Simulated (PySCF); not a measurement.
Gas-phase reaction: 2 MoO2(OH)2 + 3 C4H8 (1-butene) ⇌ 2 MoO3 + 2 C2H4O (ethylene oxide) + 2 C4H10 (n-butane)

Method: PySCF energies plus ideal-gas RRHO corrections (1 bar). S°(298 K) at PBE0/def2-TZVP differs from the NASA 1993 table for C4H8 (1-butene) (-15 J/mol/K), MoO3 (+7 J/mol/K), C4H10 (n-butane) (-9 J/mol/K); whether the harmonic model or the table's entry is off was not settled. † marks an energy on the PBE0/def2-TZVP geometry and frequencies; other levels use their own. MP2 and CCSD(T) freeze the core. All species are closed-shell singlets. Mo: scalar-relativistic def2 core potential, no spin-orbit coupling. No R ln 2 is added for the mirror-image form of MoO2(OH)2. MP2 isn't extrapolated to the basis-set limit; its ΔH°(298 K) is 587.4 kJ in def2-SVP and 613.4 kJ in def2-TZVPP. CCSD(T) isn't extrapolated to the basis-set limit. The harmonic model lacks anharmonicity and excited electronic states, which grow with temperature; levels with a mode under 35 cm⁻¹ are left out. Strong static correlation: MoO3. Internal rotation in C4H8 (1-butene), C4H10 (n-butane) is treated as a harmonic vibration of one conformer, which makes the entropy rough. Warning, large T1 diagnostic: MoO2(OH)2, MoO3 (CCSD(T)/def2-SVP†).

ΔH° and ΔS° at 298 K: CCSD(T)/def2-SVP† 654 kJ, 113 J/K; M06-2X/def2-TZVP† 696 kJ, 113 J/K; MP2/def2-TZVPP† 613 kJ, 113 J/K; PBE/def2-SVP 618 kJ, 104 J/K.

With the heat capacities included, give log10 K (1 bar) at 1000, 1200, 1400, 1800, 2000 K from CCSD(T)/def2-SVP†, M06-2X/def2-TZVP†, MP2/def2-TZVPP†, PBE/def2-SVP.


| T (K) | CCSD(T)/def2-SVP† | M06-2X/def2-TZVP† | MP2/def2-TZVPP† | PBE/def2-SVP |
|---|---|---|---|---|
| 1000 | -29.6 | -31.8 | -27.5 | -28.3 |
| 1200 | -24.2 | -26.1 | -22.5 | -23.2 |
| 1400 | -20.4 | -22.0 | -18.9 | -19.5 |
| 1800 | -15.3 | -16.6 | -14.2 | -14.8 |
| 2000 | -13.6 | -14.7 | -12.5 | -13.1 |
